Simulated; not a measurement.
A set of 12 reactions (substitution), with CCSD(T)/CBS values in kJ/mol:

```json
{"reaction": "`BCCO` + `OCO` → `BCOCO` + CH₃OH", "ΔE": "54.0"}
{"reaction": "`O=CC(F)S` + NH₃ → `NC(S)C=O` + H–F", "ΔE": "-27.6"}
{"reaction": "`CC1=C(N)S1` + `[CH3][In]([OH])[F]` → `C[O][In]([CH3])[F]` + `NC1=CS1`", "ΔE": "79.0"}
{"reaction": "`C=CF` + `OCc1ccccc1` → `C=COCc1ccccc1` + H–F", "ΔE": "-21.4"}
{"reaction": "`N#CC1=CCCCC1` + `O=CO` → `N#COC=O` + `C1=CCCCC1`", "ΔE": "136.5"}
{"reaction": "`C#[C][SnH3]` + `N=CO` → `C#C/N=C/O` + `[SnH4]`", "ΔE": "71.8"}
{"reaction": "`C[CH2][Ge][CH2]C` + `BNC` → `BN(C)CC` + `C[CH2][GeH]`", "ΔE": "46.3"}
{"reaction": "`CC(C)B(N)C(C)C` + `[OH][GeH2][F]` → `CC(C)[O][GeH2][F]` + `CC(C)BN`", "ΔE": "54.2"}
{"reaction": "`CCCCCCCCCCC` + `CCS` → `CCCSCC` + `CCCCCCCC`", "ΔE": "-0.9"}
{"reaction": "`COC(C)OC` + `[OH][SnH]([OH])[OH]` → `C[O][SnH]([OH])[OH]` + `COCOC`", "ΔE": "71.1"}
{"reaction": "`C[NH][SnH3]` + `O[SiH2]O[SiH](O)O` → `CO[SiH](O)O[SiH2]O` + `[NH2][SnH3]`", "ΔE": "12.3"}
{"reaction": "`C=CC(C=C)=CC` + `Cl[SiH2][NH][GeH3]` → `C=C[N]([GeH3])[SiH2]Cl` + `C=C/C=C/C`", "ΔE": "14.2"}
```

Computed with an electronic-structure code on PBE0-D4/def2-TZVP structures; ΔE is electronic, products minus reactants. CBS: MP2 limit from def2 TZ/QZ plus the TZ coupled-cluster correction, frozen cores. This one scheme is used for every species. Double bonds are as drawn, so ΔE can hold a change between cis and trans. Functionals use def2-TZVPP. B3LYP here is the variant with VWN-RPA as its local correlation; programs differ in this. def2 core potentials past Kr. For Ge, In, Sn outer-core shells are correlated without core-valence functions, which leaves a few kJ/mol of doubt a bond. Scalar relativity is left out up to krypton. One conformer a species, not always the lowest.

**Question.** Give the mean, mean absolute and largest difference (level minus CCSD(T)/CBS, kJ/mol) for: PBE-D4, B3LYP-D4, ωB97X-V, B2PLYP, PBE, r2SCAN, B3LYP, HF/def2-TZVPP, SCS-MP2/def2-TZVPP, CCSD/def2-TZVPP, CCSD(T)/def2-TZVPP, HF/def2-QZVPP, MP2/def2-QZVPP, MP2/CBS(def2). (Best estimate.)

**Answer.** The calculation gave: 
| level | mean | mean absolute | largest |
| --- | --- | --- | --- |
| PBE-D4 | -4.5 | 7.5 | -38.0 |
| B3LYP-D4 | -4.9 | 8.0 | -27.6 |
| ωB97X-V | -3.0 | 6.8 | -16.0 |
| B2PLYP | -2.9 | 5.9 | -16.0 |
| PBE | -4.6 | 9.1 | -37.9 |
| r2SCAN | -3.0 | 7.2 | -29.8 |
| B3LYP | -5.0 | 10.5 | -27.7 |
| HF/def2-TZVPP | -4.4 | 9.7 | -22.9 |
| SCS-MP2/def2-TZVPP | -0.5 | 1.3 | -3.2 |
| CCSD/def2-TZVPP | -0.7 | 2.8 | 5.5 |
| CCSD(T)/def2-TZVPP | -0.8 | 2.1 | -2.9 |
| HF/def2-QZVPP | -4.5 | 9.7 | -22.9 |
| MP2/def2-QZVPP | 1.8 | 4.6 | 8.7 |
| MP2/CBS(def2) | 2.2 | 5.5 | 9.5 |

The largest T1 diagnostic in the set is 0.017, for `N#COC=O` (customary mark 0.02).

CCSD(T)/CBS is a level of theory with its own doubt, and the functionals carry their triple-zeta basis error, so these figures describe this set and don't rank the functionals.

Wall times of runs on species here (2 to 35 atoms): PBE0-D4/def2-TZVPP single point (47 runs), 0.15 to 22 s each on 2 to 11 threads, plus one NVIDIA H100 GPU for 14 of the runs; wB97X-V/def2-TZVPP single point (47 runs), 0.4 to 35 s each on 2 to 11 threads, plus one NVIDIA H100 GPU for 14 of the runs; MP2/def2-QZVPP single point (38 runs), 4.6 to 73 s each on 2 to 11 threads, plus one NVIDIA H100 GPU for 15 of the runs; PBE0-D4/def2-TZVP vibrational analysis (33 runs), 1.2 s to 17 min each on 2 to 4 threads, plus one NVIDIA H100 GPU for 5 of the runs. They ran on various AMD EPYC, Arm Neoverse and Intel Xeon processors (where recorded). Some hosts and some GPUs were shared, so the times are rough. The program was a development build.
